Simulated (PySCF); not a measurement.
Match each property card to its molecule.

Structures:
1. `COC(=O)[SiH2]OC(C)=O`
2. `CCCNN[SiH3]`
3. `[SiH3]N([SiH3])[SiH3]`
4. `[SiH3]c1cscp1`

Card P (geometry GFN2-xTB):
- Rotational constants A, B, C: 8.902, 1.092, 1.030 GHz
- Static isotropic polarisability (PBE0/def2-SVPD): 82.6 au
- Point group: C1
- Strongest line among the 8 lowest singlet transitions (TDDFT PBE0/def2-SVPD): S2 at 6.03 eV (205 nm, f = 0.028)
- Lowest triplet excitation (Tamm–Dancoff) (TDA PBE0/def2-SVPD): 5.12 eV
- Lowest singlet excitation (TDDFT PBE0/def2-SVPD): 5.34 eV (232 nm, f = 0.010)

Card Q (geometry GFN2-xTB):
- Rotational constants A, B, C: 2.903, 0.710, 0.581 GHz
- Static isotropic polarisability (PBE0/def2-SVPD): 86.8 au
- 13C chemical shifts (computed TMS as zero) by class (GIAO PBE0/pcSseg-1): 187.1 (1 C), 176.5 (1 C), 52.9 (1 C), 23.7 (1 C) ppm
- HOMO energy (PBE0/def2-SVPD): -7.99 eV
- Isotropic shieldings of nuclei other than C and H, by class (GIAO PBE0/pcSseg-1): -182 (1 O), -135 (1 O), 112 (1 O), 138 (1 O), 401 (1 Si) ppm

Card R (geometry GFN2-xTB):
* Rotational constants A, B, C: 3.793, 1.365, 1.016 GHz
* Static isotropic polarisability (PBE0/def2-SVPD): 103.1 au
* Lowest singlet excitation (TDDFT PBE0/def2-SVPD): 4.99 eV (249 nm, f = 0.083)
* Dipole moment (PBE0/def2-SVPD): 1.22 D
* Point group: Cs

Card S (geometry GFN2-xTB):
- Rotational constants A, B, C: 3.116, 3.115, 1.649 GHz
- Static isotropic polarisability (PBE0/def2-SVPD): 85.5 au
- Lowest singlet excitation (TDDFT PBE0/def2-SVPD): 5.86 eV (212 nm, f = 0.000)
- Lowest triplet excitation (Tamm–Dancoff) (TDA PBE0/def2-SVPD): 5.56 eV
- Core binding energies (ΔSCF SCAN, pcX-2 on the ionised atom, pcseg-1 elsewhere, spin-free X2C, 2p3/2 from a spin–orbit splitting computed afterwards within the 2p shell): Si2p3/2 107.0 (×3), N1s 403.7, Si1s 1846.8 (×3) eV

Each SMILES stands for a single optimised conformer of the isolated species, non-relativistic unless stated. Electronic properties by PySCF. NMR classes are plain means over equivalent atoms (diastereotopic ones count apart unless rotation or inversion swaps them), as if these changed places fast.

Which card belongs to which structure?

P = 2, Q = 1, R = 4, S = 3. What ties each card to its structure:
- 1 (card Q), C4H8O4Si, monoisotopic mass 148.0 u, 9 heavy atoms: 4 C in 4 classes; the least shielded carbon (187.1 ppm) is a carbonyl carbon; an asymmetric top with C = 0.581 GHz, the lowest such constant on the cards; polarisability 86.8 au for 78 electrons.
- 2 (card P), C3H12N2Si, monoisotopic mass 104.1 u, 6 heavy atoms: an asymmetric top with C = 1.030 GHz; polarisability 82.6 au for 58 electrons, the smallest shown.
- 3 (card S), H9NSi3, monoisotopic mass 107.0 u, 4 heavy atoms: core lines of N and Si; an oblate symmetric top (constants that symmetry makes equal differ by optimisation noise) with C = 1.649 GHz, the highest such constant on the cards; polarisability 85.5 au for 58 electrons.
- 4 (card R), C3H5PSSi, monoisotopic mass 132.0 u, 6 heavy atoms: point group Cs; an asymmetric top with C = 1.016 GHz; polarisability 103.1 au for 68 electrons, the largest shown; dipole 1.22 D.

Time and hardware: 6 timed runs behind this (inputs of 11 to 18 atoms) took 15 s to 3.1 min of wall time each (median 1.7 min), on one thread (processor not recorded). Among them: TDDFT PBE0/def2-SVPD (4 runs, 11 to 18 atoms), 15 s to 3.1 min each; PBE0/pcSseg-1 NMR shielding (17 atoms), 2.2 min. Each time covers all that its run computed.
